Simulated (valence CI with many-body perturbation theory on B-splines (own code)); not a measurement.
## Ds¹⁰⁴⁺: E2, M1, M2 decay

Method: valence CI with perturbative core correlation (CI+MBPT): four valence electrons over a frozen Dirac-Fock core [He], radial functions for each j: 11 s, 11 p, 9 d, 7 f, 5 g, 2 h, 1 i, with the one-electron correlation potential Σ1, the two-electron term Σ2, the three-electron term Σ3, Breit, model QED; selected CI, second order for the rest (own B-spline code, finite nucleus).

No measured spectrum was set against this ion. As an estimate, large intervals hold to a few tenths of a per cent, small ones and those within an open d or f shell to about a per cent. Among the levels kept, up to 260 cm⁻¹ of a level comes from second order outside the variational space, and about a tenth of that is noise between levels of different J, which matters for small intervals.

Lines 1 to 27 of 27 in falling wavelength, among levels below 37853 eV, chosen from the decays that carry over 1 % of a level's rate. Wavelengths and rates use the calculated energies. Electric multipoles are in the length gauge, E1 and E2 with the static RPA response of the core. Weak lines are less certain than strong ones. Lines between different terms over intervals too small for the method are left out, as are lines whose strength nearly cancels. The highest levels of a list are the least certain.

Levels are named by their leading jj configuration (3d3/2^4 stands for four electrons in 3d with j = 3/2), which in mixed levels can hold well under half, so a name can repeat and another be missing. Letters in brackets count levels of one name in rising energy.

| λ vac (Å) | Upper | Lower | Type | A (s⁻¹) | Branch % |
| --- | --- | --- | --- | --- | --- |
| 1.225 | (2s 2p1/2 2p3/2^2) J=2 [a] | (2s 2p1/2^2 2p3/2) J=2 | M1 | 6.18e+12 | 2.4 |
| 1.223 | (2s^2 2p1/2 2p3/2) J=1 | (2s^2 2p1/2^2) J=0 | M1 | 5.34e+12 | 100.0 |
| 1.222 | (2s^2 2p1/2 2p3/2) J=2 | (2s^2 2p1/2^2) J=0 | E2 | 1.78e+11 | 100.0 |
| 1.209 | (2s^2 2p3/2^2) J=2 | (2s^2 2p1/2 2p3/2) J=2 | M1 | 4.11e+12 | 22.8 |
| 1.209 | (2s^2 2p3/2^2) J=2 | (2s^2 2p1/2 2p3/2) J=2 | E2 | 3.25e+11 | 1.8 |
| 1.208 | (2s^2 2p3/2^2) J=2 | (2s^2 2p1/2 2p3/2) J=1 | M1 | 4.08e+12 | 22.7 |
| 1.195 | (2s^2 2p3/2^2) J=0 | (2s^2 2p1/2 2p3/2) J=2 | E2 | 4.88e+11 | 2.6 |
| 1.194 | (2s^2 2p3/2^2) J=0 | (2s^2 2p1/2 2p3/2) J=1 | M1 | 8.39e+12 | 45.3 |
| 1.160 | (2s 2p1/2^2 2p3/2) J=2 | (2s^2 2p1/2^2) J=0 | M2 | 4.63e+10 | 42.2 |
| 0.6612 | (2s 2p1/2^2 3p1/2) J=0 | (2s 2p1/2^2 2p3/2) J=1 | M1 | 4.28e+12 | 10.7 |
| 0.6560 | (2s^2 2p1/2 3p1/2) J=1 | (2s^2 2p1/2 2p3/2) J=2 | E2 | 1.33e+13 | 40.4 |
| 0.6560 | (2s^2 2p1/2 3p1/2) J=1 | (2s^2 2p1/2 2p3/2) J=2 | M1 | 3.64e+12 | 11.1 |
| 0.6557 | (2s^2 2p1/2 3p1/2) J=1 | (2s^2 2p1/2 2p3/2) J=1 | E2 | 1.33e+13 | 40.4 |
| 0.6557 | (2s^2 2p1/2 3p1/2) J=1 | (2s^2 2p1/2 2p3/2) J=1 | M1 | 7.32e+11 | 2.2 |
| 0.6556 | (2s 2p1/2^2 3p1/2) J=0 | (2s 2p1/2^2 2p3/2) J=2 | E2 | 2.65e+13 | 66.6 |
| 0.6520 | (2s^2 2p1/2 3p1/2) J=0 | (2s^2 2p1/2 2p3/2) J=2 | E2 | 2.65e+13 | 37.5 |
| 0.6516 | (2s^2 2p1/2 3p1/2) J=0 | (2s^2 2p1/2 2p3/2) J=1 | M1 | 4.22e+12 | 6.0 |
| 0.5696 | (2s 2p1/2^2 3p3/2) J=2 | (2s 2p1/2^2 2p3/2) J=1 | E2 | 4.75e+12 | 2.6 |
| 0.5654 | (2s 2p1/2^2 3p3/2) J=2 | (2s 2p1/2^2 2p3/2) J=2 | E2 | 1.15e+13 | 6.4 |
| 0.5650 | (2s^2 2p1/2 3p3/2) J=2 | (2s^2 2p1/2 2p3/2) J=2 | E2 | 1.15e+13 | 7.4 |
| 0.5649 | (2s^2 2p1/2 3p3/2) J=1 | (2s^2 2p1/2 2p3/2) J=2 | E2 | 8.26e+12 | 5.7 |
| 0.5648 | (2s^2 2p1/2 3p3/2) J=2 | (2s^2 2p1/2 2p3/2) J=1 | E2 | 4.98e+12 | 3.2 |
| 0.5647 | (2s^2 2p1/2 3p3/2) J=1 | (2s^2 2p1/2 2p3/2) J=1 | E2 | 8.32e+12 | 5.8 |
| 0.3864 | (2s^2 2p1/2 3p3/2) J=2 | (2s^2 2p1/2^2) J=0 | E2 | 1.66e+13 | 10.7 |
| 0.3863 | (2s^2 2p1/2 3p3/2) J=1 | (2s^2 2p1/2^2) J=0 | M1 | 3.91e+12 | 2.7 |
| 0.3789 | (2s 2p1/2^2 3d3/2) J=2 | (2s^2 2p1/2^2) J=0 | E2 | 1.38e+14 | 8.8 |
| 0.3716 | (2s 2p1/2^2 3d5/2) J=2 | (2s^2 2p1/2^2) J=0 | E2 | 2.26e+14 | 2.8 |

The run behind this took 3.1 min of wall time on one thread of Arm Neoverse V1. The host was shared with other jobs.
